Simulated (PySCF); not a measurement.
Someone meant to run PySCF with PBE0/6-31G, IEF-PCM(water) on C3H10AlN, singlet, at a GFN2-xTB geometry (such geometries of metal compounds can be far from the true shape).

Here is a job for PySCF.
```python
from pyscf import gto, scf, dft, solvent

mol = gto.Mole()
mol.atom = '''
    Al   -0.096817   -0.431211    1.759929
    H    -1.503751   -0.121426    2.318779
    H     0.668906   -1.628647    2.360907
    N     0.631321    0.547702    0.459332
    C     0.418548    0.222152   -0.949762
    C    -0.208037   -1.162002   -1.000112
    C    -0.483402    1.253913   -1.629753
    H     1.147109    1.418763    0.533744
    H     1.384058    0.200171   -1.477995
    H    -0.423626   -1.475637   -2.018356
    H     0.461620   -1.883912   -0.531302
    H    -1.139728   -1.145520   -0.425433
    H    -0.639000    0.995902   -2.674751
    H    -1.445066    1.284279   -1.121777
    H    -0.033792    2.243484   -1.580458
'''
mol.basis = '6-31g'
mol.charge = 0
mol.spin = 0
mol.verbose = 4
mol.build()

mf = dft.RKS(mol)
mf.xc = 'pbe0'
mf = mf.PCM()
mf.with_solvent.method = 'IEF-PCM'
mf.with_solvent.eps = 'water'
mf.kernel()
```

It wrote (shortened):

```
DIIS = <class 'pyscf.scf.diis.CDIIS'>
diis_start_cycle = 1
diis_space = 8
diis_damp = 0
SCF conv_tol = 1e-09
SCF conv_tol_grad = None
SCF max_cycles = 50
direct_scf = True
direct_scf_tol = 1e-13
XC library pyscf.dft.libxc version 7.1.2
    S. Lehtola, C. Steigemann, M. J. T. Oliveira, and M. A. L. Marques,  SoftwareX 7, 1–5 (2018)
XC functionals = pbe0
    C. Adamo and V. Barone,  J. Chem. Phys. 110, 6158 (1999)
    M. Ernzerhof and G. E. Scuseria,  J. Chem. Phys. 110, 5029 (1999)
radial grids:
    Treutler-Ahlrichs [JCP 102, 346 (1995); DOI:10.1063/1.469408] (M4) radial grids

becke partition: Becke, JCP 88, 2547 (1988); DOI:10.1063/1.454033
pruning grids: <function nwchem_prune>
grids dens level: 3
symmetrized grids: False
atomic radii adjust function: <function treutler_atomic_radii_adjust>
small_rho_cutoff = 0
******** <class 'pyscf.solvent.pcm.PCM'> (In testing) ********

WARN: PCM is an experimental feature. It is still in testing.
Features and APIs may be changed in the future.

lebedev_order = 29 (302 grids per sphere)
eps = water
frozen = False
Set gradient conv threshold to 3.16228e-05
Initial guess from minao.
tot grids = 173520
Traceback (most recent call last):
  File "input.py", line 32, in <module>
  File "<string>", line 2, in kernel
  File "site-packages/pyscf/scf/hf.py", line 2099, in scf
  File "site-packages/pyscf/scf/hf.py", line 132, in kernel
  File "site-packages/pyscf/solvent/_attach_solvent.py", line 88, in get_veff
  File "site-packages/pyscf/solvent/ddcosmo.py", line 764, in kernel
  File "site-packages/pyscf/solvent/pcm.py", line 470, in _get_vind
  File "site-packages/pyscf/solvent/pcm.py", line 433, in build
TypeError: unsupported operand type(s) for -: 'str' and 'float'
```

Why isn't this the intended calculation, and what should change?

Eps was given the solvent's name. The program stops before any SCF cycle: `TypeError: unsupported operand type(s) for -: 'str' and 'float'`. Mend: 78.3553.
```diff
 mf.with_solvent.method = 'IEF-PCM'
-mf.with_solvent.eps = 'water'
+mf.with_solvent.eps = 78.3553
 mf.kernel()
```
The mended run converges to -417.10878 Eh.
